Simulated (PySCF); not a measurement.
C$_{2}$H$_{6}$, charge +1, doublet, at a GFN2-xTB geometry (a state made from the parent by changing its charge; the spin is typed, not shown lowest); HF/def2-SVP (PySCF).

A correct input:

The PySCF input:
```python
from pyscf import gto, scf

mol = gto.M(
    atom='''
C 
C  1 1.463992
H  1 1.111957 2 111.933153
H  1 1.088893 3 110.820105 2 128.956797
H  1 1.111957 4 110.820105 3 -104.707400
H  2 1.088893 1 114.354356 4 -180.000000
H  2 1.111957 6 110.820105 1 127.646301
H  2 1.111957 6 110.820105 7 104.707400
''',
    basis='def2-svp',
    charge=1,
    spin=1,
    verbose=3,
)

mf = scf.UHF(mol)
mf.kernel()
```

It converges to -78.74910 Eh.

Edit:
```diff
     spin=1,
+    max_memory=4,
 )
```

Predict the outcome of the edited job.

max_memory was typed in GB, but PySCF reads MB. The program accepts it and gives the same energy as the correct input, -78.74910 Eh, so here the slip does no harm.

Edit:
```diff
     charge=1,
-    spin=1,
+    spin=3,
 )
```

What happens when this is run?

The spin was typed as 3, another state of the same parity. The run ends without an error, but with the wrong result: -78.29135 Eh against -78.74910 Eh for the correct input (287.2 kcal/mol). Signs: electrons (alpha, beta) 10, 7 in place of 9, 8; <S^2> 3.78 in place of 0.77.

Edit:
```diff
 mf = scf.UHF(mol)
+mf.max_cycles = 200
+mf.conv_tol = 1e-2
 mf.kernel()
```

What does the program do after this edit?

mf.max_cycles is no attribute (max_cycle is), and conv_tol is loose. The run ends without an error, but with the wrong result: -78.74894 Eh against -78.74910 Eh for the correct input (0.099 kcal/mol). Signs: <S^2> 0.76 in place of 0.77.
